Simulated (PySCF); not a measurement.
The aim was a calculation of HO, charge +1, triplet, at a GFN2-xTB geometry (a state made from the parent by changing its charge; the spin is typed, not shown lowest) with PySCF with DF-MP2/def2-SVP.

Here is a job for PySCF.
```python
from pyscf import gto, scf, mp

mol = gto.M(
    atom='''
O    -0.000000   -0.000000   -0.116636
H     0.000000    0.000000    0.933091
''',
    basis='def2-svp',
    charge=1,
    spin=2,
    verbose=4,
)

mf = scf.UHF(mol)
mf = mf.density_fit(auxbasis='def2-universal-jkfit')
mf.kernel()

pt = mp.MP2(mf)
pt.kernel()
print('E(MP2) = %.10f' % pt.e_tot)
```

What the program printed (banner, timings and long lists left out):

```
PySCF version 2.14.0

[INPUT] verbose = 4
[INPUT] num. atoms = 2
[INPUT] num. electrons = 8
[INPUT] charge = 1
[INPUT] spin (= nelec alpha-beta = 2S) = 2
[INPUT] symmetry False subgroup None
[INPUT] Mole.unit = angstrom
[INPUT] Symbol           X                Y                Z      unit          X                Y                Z       unit  Magmom
[INPUT]  1 O      0.000000000000   0.000000000000  -0.116636000000 AA    0.000000000000   0.000000000000  -0.220410096265 Bohr   0.0
[INPUT]  2 H      0.000000000000   0.000000000000   0.933091000000 AA    0.000000000000   0.000000000000   1.763286439297 Bohr   0.0

nuclear repulsion = 4.03287491639255
number of shells = 9
number of NR pGTOs = 31
number of NR cGTOs = 19
basis = def2-svp
ecp = {}

******** <class 'pyscf.df.df_jk.DFUHF'> ********
method = DFUHF
initial guess = minao
damping factor = 0
level_shift factor = 0
DIIS = <class 'pyscf.scf.diis.CDIIS'>
diis_start_cycle = 1
diis_space = 8
diis_damp = 0
SCF conv_tol = 1e-09
SCF conv_tol_grad = None
SCF max_cycles = 50
direct_scf = False
number electrons alpha = 5  beta = 3
Set gradient conv threshold to 3.16228e-05
******** <class 'pyscf.df.df.DF'> ********
auxbasis = def2-universal-jkfit
init E= -74.877461444603

cycle= 1 E= -74.812293145757  delta_E= 0.0652  |g|= 0.448  |ddm|= 0.929
cycle= 2 E= -74.9017378118669  delta_E= -0.0894  |g|= 0.126  |ddm|= 0.408
cycle= 3 E= -74.90841423227  delta_E= -0.00668  |g|= 0.0315  |ddm|= 0.106
cycle= 4 E= -74.9092866928577  delta_E= -0.000872  |g|= 0.0117  |ddm|= 0.0369
cycle= 5 E= -74.9094667327062  delta_E= -0.00018  |g|= 0.00475  |ddm|= 0.0176
cycle= 6 E= -74.9095092540881  delta_E= -4.25e-05  |g|= 0.00145  |ddm|= 0.00983
cycle= 7 E= -74.9095137254618  delta_E= -4.47e-06  |g|= 0.000156  |ddm|= 0.00404
cycle= 8 E= -74.9095137590583  delta_E= -3.36e-08  |g|= 2.42e-05  |ddm|= 0.000363
cycle= 9 E= -74.9095137596223  delta_E= -5.64e-10  |g|= 3.78e-06  |ddm|= 3.79e-05
Extra cycle  E= -74.9095137596326  delta_E= -1.03e-11  |g|= 1.57e-06  |ddm|= 3.46e-06
converged SCF energy = -74.9095137596326  <S^2> = 2.0145475  2S+1 = 3.0096827

******** <class 'pyscf.mp.dfump2.DFUMP2'> ********
nocc = (np.int64(5), np.int64(3)), nmo = (19, 19)
E(DFUMP2) = -75.0182862178955  E_corr = -0.108772458262874
E(SCS-DFUMP2) = -75.0176169371534  E_corr = -0.108103177520825
E_corr(same-spin) = -0.025873583532259
E_corr(oppo-spin) = -0.0828988747306152
E(MP2) = -75.0182862179
```

Question: Why isn't this the intended calculation, and what should change?

Answer: frozen was left out, so core electrons are correlated in a valence basis. The run ends without an error, but with the wrong result: -75.01829 Eh against -75.01644 Eh for the correct input (-1.16 kcal/mol). Signs: MP2 correlation energy -0.1088 Eh in place of -0.1069 Eh. Mend: frozen=1.
```diff
-pt = mp.MP2(mf)
+pt = mp.MP2(mf, frozen=1)
 pt.kernel()
```
